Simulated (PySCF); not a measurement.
Geometry (Å), atoms numbered from 1 in this order:
```xyz
23

Zr   -0.001    0.003   -0.449
C     0.674   -1.011    1.755
C    -0.742   -0.995    1.744
C    -1.157    0.359    1.759
C    -0.002    1.175    1.781
C     1.133    0.327    1.779
H     1.302   -1.902    1.725
H    -1.395   -1.865    1.728
H    -2.187    0.716    1.740
H     0.009    2.264    1.789
H     2.175    0.646    1.790
C     2.075    0.023   -1.261
H     2.618    0.964   -1.064
H     1.958   -0.061   -2.361
H     2.725   -0.809   -0.938
C    -1.024    1.804   -1.274
H    -2.088    1.900   -0.995
H    -0.983    1.686   -2.376
H    -0.530    2.761   -1.031
C    -1.041   -1.771   -1.315
H    -2.111   -1.847   -1.056
H    -0.571   -2.742   -1.077
H    -0.980   -1.637   -2.414
```

Geometry: PBE0-D3(BJ)/def2-SVP; GIAO absolute shieldings from PySCF 2.14.0 with density-fitted response routines, gas phase, scalar relativity only through the core potential, averaged over equivalent atoms.

At B3LYP/pcSseg-1 (def2-TZVP on Zr) (246 basis functions, 67 s wall time on 1 thread of an Arm Neoverse V1, shared host):
```tsv
atoms	σ (ppm)
C2/C3/C4/C5/C6	63.9
C12/C16/C20	141.6
H7/H8/H9/H10/H11	25.25
H13/H14/H15/H17/H18/H19/H21/H22/H23	31.03
```

Predict the values at PBE0/pcSseg-1 (def2-TZVP on Zr) on the same geometry.

## Answers


| atoms | σ at PBE0/pcSseg-1 (def2-TZVP on Zr) | change |
| --- | --- | --- |
| C2/C3/C4/C5/C6 | 69.9 | +6.0 |
| C12/C16/C20 | 147.6 | +6.0 |
| H7/H8/H9/H10/H11 | 25.03 | -0.22 |
| H13/H14/H15/H17/H18/H19/H21/H22/H23 | 30.93 | -0.10 |

The largest change is at C12/C16/C20 (carbon bonded to Zr, 3 H). Cost: 246 basis functions, 88 s wall time on 1 thread of an Arm Neoverse V1, shared host.

Zr is described by an effective core potential, so it has no shielding of its own here; spin–orbit effects on the atoms bonded to it, which can be large, are absent, and the values of these neighbours are rough.
